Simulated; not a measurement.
Al₂ (SMILES [Al][Al]), triplet, geometry from GFN2-xTB (such geometries of metal compounds can be far from the true shape).

Input for the program:
Input:
```yaml
crystal:
  periodic: [false, false, false]
  atoms:
    - {symbol: Al, position_ang: [-0.00000000, -0.00000000, -1.25283008]}
    - {symbol: Al, position_ang: [0.00000000, 0.00000000, 1.25283008]}
basis:
  gaussian:
    orbitals: cc-pVDZ
magnetization: {spin_polarized: true, initial_magnetization: 2}
correlation: {method: mp2}
```

Problem. Estimate the SCF-reference <S^2> that MP2/cc-pVDZ returns for this input.

Solution. 2.032

Problem. Predict the number of basis functions from MP2/cc-pVDZ.

Solution. 36
